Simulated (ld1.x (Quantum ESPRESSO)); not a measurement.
**Pseudopotential generation for thulium (Tm): TM, PBE, scalar-relativistic.**

| Property | Result |
| --- | --- |
| Element | Tm (Z = 69) |
| Generator | ld1.x (Quantum ESPRESSO) 7.5 |
| Type | norm-conserving Troullier–Martins (Kleinman–Bylander form) |
| Functional | PBE |
| Relativity | scalar-relativistic |
| Frozen core | [Xe] |
| Valence charge | 15 |
| Reference configuration | 4f13 5d0 6s1 6p0 (charge +1) |
| Partial waves | 6s (bound): rc 2.50 bohr; 5d (bound, empty): rc 3.25 bohr; 4f (bound): rc 1.10 bohr; 6p (bound, empty): rc 3.00 bohr |
| Local potential | the p channel |
| Core correction | Bessel-smoothed model core, default radius (core density twice the valence density) |

All-electron outer shells of the reference configuration (PBE, scalar-relativistic, ld1.x):

| shell | level (eV) | outermost node (bohr) | outermost maximum (bohr) |
| --- | --- | --- | --- |
| 5s | -60.11 | 0.59 | 1.10 |
| 5p | -33.62 | 0.63 | 1.26 |
| 4f | -9.75 | – | 0.50 |
| 6s | -9.17 | 1.48 | 3.09 |
| 5d | -6.56 | 0.72 | 1.97 |
| 6p | -5.50 | 1.81 | 4.07 |

Q: Does the generator finish with these settings?

A: No. ld1.x (Quantum ESPRESSO) 7.5 stopped with "run_pseudo: Errors in PS-KS equation": the pseudo-atom solver did not find the valence states with the expected number of nodes, which is the usual sign of a ghost state.

The calculation behind this lasted 0.52 s of wall time on one thread (processor not recorded).
